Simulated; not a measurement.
W4+, 70 electrons, occupied as [Xe] 4f14 5d2. Calculated with a radial shooting solver on a logarithmic mesh with Libxc functionals: scalar-relativistic Kohn-Sham, SCAN, spin-polarised, spherical densities, finite nucleus; open shells are filled with parallel spins first (spin-orbit coupling, left out, can overturn this in heavy ions); meta-GGA in the generalised Kohn-Sham scheme; Fermi nuclear charge, rms radius 5.3658 fm.

Unscreened Slater integrals over Kohn-Sham orbitals (cm^-1). They are taken over the spin-up orbitals.

\begin{tabular}{lr}
integral & value \\ \hline
F0(5d,5d) & 119700 \\
F2(5d,5d) & 63500 \\
F4(5d,5d) & 42372 \\
F0(5d,4f) & 152400 \\
F2(5d,4f) & 37177 \\
F4(5d,4f) & 17769 \\
G1(5d,4f) & 14520 \\
G3(5d,4f) & 12748 \\
G5(5d,4f) & 9960.7 \\
F0(5d,5p) & 135250 \\
F2(5d,5p) & 67579 \\
G1(5d,5p) & 80854 \\
G3(5d,5p) & 50203 \\
F0(5d,5s) & 140710 \\
G2(5d,5s) & 52414 \\
F0(4f,4f) & 334190 \\
F2(4f,4f) & 161430 \\
F4(4f,4f) & 101820 \\
F6(4f,4f) & 73405 \\
F0(4f,5p) & 196590 \\
F2(4f,5p) & 63365 \\
G2(4f,5p) & 28119 \\
G4(4f,5p) & 22684 \\
F0(4f,5s) & 220540 \\
G3(4f,5s) & 34979 \\
F0(5p,5p) & 161230 \\
F2(5p,5p) & 87271 \\
F0(5p,5s) & 171920 \\
G1(5p,5s) & 115100 \\
F0(5s,5s) & 185830 \\
\end{tabular}

Derived for the open shells (J is the average intra-shell exchange parameter used in DFT+U). 5d: Racah B = F2/49 - 5 F4/441 = 815.5 cm^-1, C = 35 F4/441 = 3363 cm^-1, C/B = 4.12, F4/F2 = 0.667, J = (F2 + F4)/14 = 7562 cm^-1.

The run behind this took 0.24 s of wall time on one thread (processor not recorded).
